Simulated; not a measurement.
`C[CH](O)[SnH3]` and `C[CH](O)[GaH2]` differ in one atom or group.

PBE0-D4/def2-TZVP geometries, multiplicity 1. Each molecule was computed in one conformer, which needn't be the lowest.

Elements past krypton have def2 core potentials. Scalar relativity is left out up to krypton.

| property | `C[CH](O)[SnH3]` |
| --- | --- |
| HOMO energy (B3LYP/def2-TZVPP) / eV | -7.35 |
| LUMO energy (PBE0/def2-TZVPP) / eV | 0.35 |
| HOMO energy (PBE/def2-TZVPP) / eV | -6.24 |
| HOMO energy (PBE0/def2-TZVPP) / eV | -7.53 |
| HOMO–LUMO gap (ωB97M-V/def2-TZVPP) / eV | 11.40 |
| HOMO–LUMO gap (B3LYP/def2-TZVPP) / eV | 7.44 |

Question: What does the change do to each property? (An estimate is asked.)

Answer: the program gave:
```csv
property,`C[CH](O)[GaH2]`,shift
HOMO energy (B3LYP/def2-TZVPP) / eV,-6.59,0.76
LUMO energy (PBE0/def2-TZVPP) / eV,-0.80,-1.15
HOMO energy (PBE/def2-TZVPP) / eV,-5.55,0.69
HOMO energy (PBE0/def2-TZVPP) / eV,-6.76,0.77
HOMO–LUMO gap (ωB97M-V/def2-TZVPP) / eV,9.85,-1.55
HOMO–LUMO gap (B3LYP/def2-TZVPP) / eV,5.50,-1.94
```

With PBE0 the HOMO rises by 0.77 eV and the LUMO falls by 1.15 eV, so the gap narrows by about 1.92 eV. PBE moves the HOMO by 0.69 eV and ωB97M-V by 0.71 eV.

B3LYP here is the variant with VWN-RPA as its local correlation; programs differ in this.

Positive LUMOs are unbound, so they and the gaps depend on the basis.

Wall-clock times of runs on species here (11 to 12 atoms): PBE0-D4/def2-TZVPP single point (2 runs), 2.4 to 4.1 s each on 2 to 4 threads; PBE0-D4/def2-TZVP vibrational analysis, 75 s on one NVIDIA H100 GPU, with 2 threads. They ran on AMD EPYC 7R13 or Arm Neoverse V2. The hosts and some GPUs were shared, so the times are rough. The program was a development build.
